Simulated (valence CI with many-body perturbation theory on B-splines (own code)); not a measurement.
E1 line list for Sg XXVI

Method: relativistic CI+MBPT: three valence electrons over a frozen Dirac-Fock core [Xe] 4f14 5d10, radial functions for each j: 7 s, 7 p, 7 d, 7 f, 4 g, 2 h, with the one-electron correlation potential Σ1, the two-electron term Σ2, the three-electron term Σ3, Breit, model QED; selected CI, second order for the rest, scaled by the run's own slope (own B-spline code, finite nucleus).

No measured spectrum was set against this ion. As an estimate, terms of the open shell hold to a few per cent of their energy, and close levels can change places; configurations with another count of f electrons can be misplaced by thousands of cm⁻¹. Excitations out of the core, of the other parity, are not computed and may begin above about 138 eV (a cautious bound); beyond it only levels of the ground parity were kept, without lifetimes. The start configuration was taken from a lighter ion of the sequence.

Lines 101 to 150 of 526 in falling wavelength, among levels below 138.31 eV, chosen from the strongest by gf and those to the six lowest levels. Wavelengths and rates use the calculated energies, so an error of 2000 cm⁻¹ moves a line at 283.5 Å by 0.57 % and its rate by three times that or more. Electric multipoles are in the length gauge, E1 and E2 with the static RPA response of the core. Weak lines are less certain than strong ones. Lines between different terms over intervals too small for the method are left out, as are lines whose strength nearly cancels. The highest levels of a list are the least certain. Branching is blank where the lifetime is uncertain.

Levels are named by their leading jj configuration (3d3/2^4 stands for four electrons in 3d with j = 3/2), which in mixed levels can hold well under half, so a name can repeat and another be missing. Letters in brackets count levels of one name in rising energy.

```
λ vac (Å)                           Upper                        Lower   A (s⁻¹)  log gf  Branch %
    283.5       (5f5/2 6p1/2 6p3/2) J=9/2       (5f5/2 6s 6p3/2) J=9/2  6.49e+09   -0.11          
    283.4           (5f5/2 6p1/2^2) J=5/2       (5f5/2 6s 6p1/2) J=3/2  6.67e+09   -0.32      20.1
    283.3      (5f7/2 6s 6p1/2) J=7/2 [a]           (5f5/2 6s^2) J=5/2  1.35e+08   -1.89      23.5
    283.3   (5f5/2 5f7/2 6p1/2) J=7/2 [b]   (5f5/2 5f7/2 6s) J=9/2 [a]  2.79e+09   -0.57      19.8
    283.1   (5f7/2 6p1/2 6p3/2) J=9/2 [a]   (5f7/2 6s 6p3/2) J=9/2 [a]  1.97e+09   -0.63          
    283.0   (5f7/2 6p1/2 6p3/2) J=5/2 [a]   (5f7/2 6s 6p3/2) J=7/2 [a]  7.10e+09   -0.29          
    282.6           (5f7/2 6p1/2^2) J=7/2   (5f7/2 6s 6p1/2) J=7/2 [b]  1.10e+10    0.02      32.4
    282.1   (5f5/2 5f7/2 6p1/2) J=3/2 [b]   (5f5/2 5f7/2 6s) J=5/2 [b]  1.56e+09   -1.13      11.0
    282.0   (5f5/2 5f7/2 6p1/2) J=3/2 [b]   (5f5/2 5f7/2 6s) J=3/2 [a]  2.03e+09   -1.01      14.3
    281.6   (5f7/2 6p1/2 6p3/2) J=9/2 [a]      (5f7/2 6s 6p3/2) J=11/2  9.40e+09    0.05          
    281.4           (5f7/2 6p1/2^2) J=7/2       (5f7/2 6s 6p1/2) J=5/2  7.13e+09   -0.17      21.0
    280.5   (5f7/2 6p1/2 6p3/2) J=5/2 [a]   (5f5/2 6s 6p3/2) J=7/2 [b]  1.10e+09   -1.11          
    279.9   (5f5/2 6p1/2 6p3/2) J=5/2 [b]   (5f5/2 6s 6p3/2) J=3/2 [a]  3.59e+09   -0.60          
    279.3   (5f5/2 6p1/2 6p3/2) J=3/2 [a]   (5f5/2 6s 6p3/2) J=5/2 [a]  3.40e+09   -0.80       1.7
    279.1   (5f5/2 6p1/2 6p3/2) J=7/2 [b]       (5f5/2 6s 6p3/2) J=9/2  1.00e+10   -0.03          
    278.8           (5f5/2 6p1/2^2) J=5/2       (5f5/2 6s 6p1/2) J=7/2  1.43e+10    0.00      43.1
    278.5   (5f7/2 6p1/2 6p3/2) J=7/2 [b]   (5f7/2 6s 6p3/2) J=9/2 [a]  1.73e+09   -0.79          
    278.2   (5f7/2 6p1/2 6p3/2) J=7/2 [b]   (5f7/2 6s 6p3/2) J=7/2 [a]  1.98e+09   -0.74          
    277.8           (5f7/2 6p1/2^2) J=7/2       (5f7/2 6s 6p1/2) J=9/2  1.40e+10    0.11      41.4
    277.3   (5f7/2 6p1/2 6p3/2) J=9/2 [b]   (5f7/2 6s 6p3/2) J=9/2 [a]  4.39e+09   -0.30          
    277.0   (5f7/2 6p1/2 6p3/2) J=9/2 [b]   (5f7/2 6s 6p3/2) J=7/2 [a]  2.04e+09   -0.63          
    276.7   (5f5/2 6p1/2 6p3/2) J=3/2 [b]       (5f5/2 6s 6p3/2) J=1/2  4.18e+09   -0.72          
    275.8   (5f7/2 6p1/2 6p3/2) J=9/2 [b]      (5f7/2 6s 6p3/2) J=11/2  1.22e+09   -0.86          
    275.1      (5f5/2 5f7/2 6p1/2) J=13/2  (5f5/2 5f7/2 6s) J=11/2 [a]  4.33e+08   -1.16       3.3
    274.3       (5f7/2 6p1/2 6p3/2) J=3/2   (5f7/2 6s 6p3/2) J=5/2 [a]  3.68e+09   -0.78          
    274.0      (5f7/2 6p1/2 6p3/2) J=11/2   (5f7/2 6s 6p3/2) J=9/2 [a]  7.56e+08   -0.99          
    273.6   (5f5/2 6p1/2 6p3/2) J=5/2 [b]   (5f5/2 6s 6p3/2) J=7/2 [a]  4.26e+09   -0.54          
    273.6   (5f7/2 6p1/2 6p3/2) J=5/2 [b]   (5f7/2 6s 6p3/2) J=5/2 [a]  1.18e+09   -1.10          
    273.3       (5f5/2 6p1/2 6p3/2) J=9/2   (5f5/2 6s 6p3/2) J=7/2 [a]  1.31e+09   -0.83          
    272.6      (5f7/2 6p1/2 6p3/2) J=11/2      (5f7/2 6s 6p3/2) J=11/2  7.51e+09    0.00          
    272.5   (5f5/2 5f7/2 6p1/2) J=5/2 [b]   (5f5/2 5f7/2 6s) J=7/2 [a]  1.20e+09   -1.10       8.6
    271.9   (5f5/2 5f7/2 6p1/2) J=7/2 [a]           (5f5/2^2 6s) J=5/2  3.65e+08   -1.49       2.8
    269.1   (5f5/2 5f7/2 6p1/2) J=5/2 [a]           (5f5/2^2 6s) J=5/2  1.56e+08   -1.99       1.2
    267.6   (5f5/2 6p1/2 6p3/2) J=3/2 [b]   (5f5/2 6s 6p3/2) J=5/2 [a]  3.78e+09   -0.79          
    267.2       (5f5/2 6p1/2 6p3/2) J=1/2   (5f5/2 6s 6p3/2) J=3/2 [a]  5.94e+09   -0.90          
    266.2  (5f5/2 5f7/2 6p1/2) J=11/2 [a]           (5f5/2^2 6s) J=9/2  6.83e+08   -1.06       5.2
    265.8   (5f5/2 5f7/2 6p1/2) J=9/2 [a]           (5f5/2^2 6s) J=9/2  1.76e+08   -1.73       1.3
    264.0           (5f5/2^2 6p1/2) J=1/2           (5f5/2^2 6s) J=3/2  6.86e+07   -2.84       0.5
    263.9          (5f7/2 6s 6p1/2) J=5/2           (5f5/2 6s^2) J=5/2  1.81e+08   -1.95       2.9
    263.3   (5f5/2 5f7/2 6p1/2) J=7/2 [a]           (5f5/2^2 6s) J=9/2  4.35e+07   -2.44       0.3
    263.1           (5f5/2 6p1/2^2) J=5/2   (5f5/2 6s 6p1/2) J=5/2 [a]  1.43e+09   -1.05       4.3
    262.9      (5f7/2 6s 6p1/2) J=7/2 [b]           (5f5/2 6s^2) J=5/2  1.89e+08   -1.80       2.7
    262.3           (5f7/2 6p1/2^2) J=7/2   (5f7/2 6s 6p1/2) J=7/2 [a]  1.23e+09   -1.00       3.6
    262.1   (5f5/2 5f7/2 6p1/2) J=7/2 [b]           (5f5/2^2 6s) J=5/2  3.65e+08   -1.52       2.6
    260.0   (5f5/2 5f7/2 6p1/2) J=9/2 [a]           (5f5/2^2 6s) J=7/2  1.14e+07   -2.94       0.1
    257.3   (5f5/2 5f7/2 6p1/2) J=3/2 [a]           (5f5/2^2 6s) J=5/2  1.03e+08   -2.39       0.8
    256.9   (5f5/2 5f7/2 6p1/2) J=9/2 [b]           (5f5/2^2 6s) J=9/2  1.75e+08   -1.76       1.3
    254.1   (5f5/2 5f7/2 6p1/2) J=7/2 [b]           (5f5/2^2 6s) J=9/2  1.35e+07   -2.98       0.1
    251.8   (5f5/2 5f7/2 6p1/2) J=5/2 [b]           (5f5/2^2 6s) J=5/2  3.32e+07   -2.72       0.2
    251.5   (5f5/2 5f7/2 6p1/2) J=9/2 [b]           (5f5/2^2 6s) J=7/2  7.25e+07   -2.16       0.5
```

Q: How does gf follow from A for the line at 282.1 Å?

A: gf = 1.4992 × (2J+1)_upper × A / σ², with σ = 354488 cm⁻¹ and 2J+1 = 4: gf = 0.0743.

The run behind this took 5.2 min on one thread of Intel Xeon at 2.3 GHz. The host was shared with other jobs, which can slow a run.
